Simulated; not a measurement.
Values are calculated unless marked as measured or tabulated.
Species: Po. Configuration: [Hg] 6p4.

Level of theory: Dirac Kohn-Sham, PBE, spin-unpolarised, spherical densities, finite nucleus; open shells fill j = l - 1/2 first; Fermi nuclear charge, rms radius 5.5628 fm (a radial shooting solver on a logarithmic mesh with Libxc functionals).

Energy parts (eV):
part                       energy
total                  -605192.99
kinetic                 710119.86
electron-nucleus      -1536297.11
Hartree                 232059.82
exchange-correlation    -11075.56

Orbitals (lengths in bohr, moments of r in powers of bohr; r(max) is where P^2 peaks; r(90%) holds 90 % of the orbital's charge):
\begin{tabular}{lrrrrr}
orbital & occ. & eigenvalue (eV) & <1/r> & r(90%) & r(max) \\ \hline
1s1/2 & 2 & -93034.24 & 105.1 & 0.0285 & 0.009480 \\
2s1/2 & 2 & -16776.31 & 26.11 & 0.102 & 0.05549 \\
2p1/2 & 2 & -16134.21 & 26.08 & 0.0887 & 0.04041 \\
2p3/2 & 4 & -13678.12 & 20.52 & 0.101 & 0.04836 \\
3s1/2 & 2 & -4070.572 & 9.569 & 0.248 & 0.1562 \\
3p1/2 & 2 & -3778.134 & 9.483 & 0.239 & 0.1453 \\
3p3/2 & 4 & -3226.332 & 8.026 & 0.263 & 0.1612 \\
3d3/2 & 4 & -2745.637 & 7.927 & 0.237 & 0.1250 \\
3d5/2 & 6 & -2629.098 & 7.608 & 0.243 & 0.1293 \\
4s1/2 & 2 & -946.0293 & 4.074 & 0.531 & 0.3501 \\
4p1/2 & 2 & -817.9101 & 3.965 & 0.538 & 0.3472 \\
4p3/2 & 4 & -681.0214 & 3.462 & 0.587 & 0.3793 \\
4d3/2 & 4 & -472.2478 & 3.269 & 0.607 & 0.3696 \\
4d5/2 & 6 & -446.7009 & 3.157 & 0.623 & 0.3793 \\
4f5/2 & 6 & -175.2059 & 2.836 & 0.672 & 0.3325 \\
4f7/2 & 8 & -169.2285 & 2.794 & 0.682 & 0.3369 \\
5s1/2 & 2 & -170.5261 & 1.718 & 1.15 & 0.7543 \\
5p1/2 & 2 & -125.3839 & 1.599 & 1.23 & 0.7871 \\
5p3/2 & 4 & -98.2673 & 1.414 & 1.36 & 0.8623 \\
5d3/2 & 4 & -34.5863 & 1.143 & 1.72 & 0.9820 \\
5d5/2 & 6 & -31.1516 & 1.100 & 1.79 & 1.011 \\
6s1/2 & 2 & -16.4270 & 0.6267 & 3.01 & 1.794 \\
6p1/2 & 2 & -7.1206 & 0.5021 & 3.85 & 2.105 \\
6p3/2 & 2 & -4.7509 & 0.4268 & 4.53 & 2.407 \\
\end{tabular}

The highest occupied level is 6p3/2 at -4.751 eV. For comparison, the ionisation energy in NIST's Atomic Spectra Database is 8.418 eV (measured). In exact Kohn-Sham theory the highest level is minus the ionisation energy, but local and semilocal functionals leave it too shallow, through self-interaction and a potential that decays too fast; potentials with the right tail come closer. The density falls to 0.001 e/bohr^3 at r = 4.70 bohr. Summed over all electrons, <r^2> = 75.64 bohr^2, which gives a Langevin (diamagnetic) susceptibility term of -59.9 x 10^-6 cm^3/mol. The electron density at the nucleus is 3.216e+06 e/bohr^3.

Beside tabulated values, note that spin-unpolarised runs miss the spin-polarisation part of the exchange energy of open shells.

Run time: the run behind this needed 0.13 s of wall time on one thread (processor not recorded).
